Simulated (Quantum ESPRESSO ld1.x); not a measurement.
The numbers below are computed, except where a source is named.
All-electron atom: Hf2+ in [Xe] 4f14 5d1.5 6s0.5 (fractional occupations, a model configuration). Level of theory: scalar-relativistic Kohn-Sham, LDA (Slater exchange, Perdew-Zunger correlation), spin-polarised, spherical densities, point nucleus; open shells are filled with parallel spins first (ld1.x of Quantum ESPRESSO 7.5).

Unscreened Slater integrals over Kohn-Sham orbitals (cm^-1). They are taken over the spin-up orbitals.

| integral | value |
|---|---|
| F0(5d,5d) | 95847 |
| F2(5d,5d) | 49196 |
| F4(5d,5d) | 32132 |
| F0(5d,6s) | 76419 |
| G2(5d,6s) | 24367 |
| F0(5d,4f) | 124590 |
| F2(5d,4f) | 27649 |
| F4(5d,4f) | 12954 |
| G1(5d,4f) | 12165 |
| G3(5d,4f) | 9836.1 |
| G5(5d,4f) | 7476.0 |
| F0(5d,5p) | 113300 |
| F2(5d,5p) | 52718 |
| G1(5d,5p) | 60853 |
| G3(5d,5p) | 37219 |
| F0(6s,6s) | 67604 |
| F0(6s,4f) | 88145 |
| G3(6s,4f) | 3229.7 |
| F0(6s,5p) | 82993 |
| G1(6s,5p) | 7380.4 |
| F0(4f,4f) | 302090 |
| F2(4f,4f) | 142920 |
| F4(4f,4f) | 89548 |
| F6(4f,4f) | 64389 |
| F0(4f,5p) | 179860 |
| F2(4f,5p) | 58579 |
| G2(4f,5p) | 28554 |
| G4(4f,5p) | 22302 |
| F0(5p,5p) | 147870 |
| F2(5p,5p) | 79408 |

Derived for the open shells (J is the average intra-shell exchange parameter used in DFT+U). 5d: Racah B = F2/49 - 5 F4/441 = 639.7 cm^-1, C = 35 F4/441 = 2550 cm^-1, C/B = 3.99, F4/F2 = 0.653, J = (F2 + F4)/14 = 5809 cm^-1.

Time and hardware: the run behind this took 2.3 s (wall time) on one thread (processor not recorded).
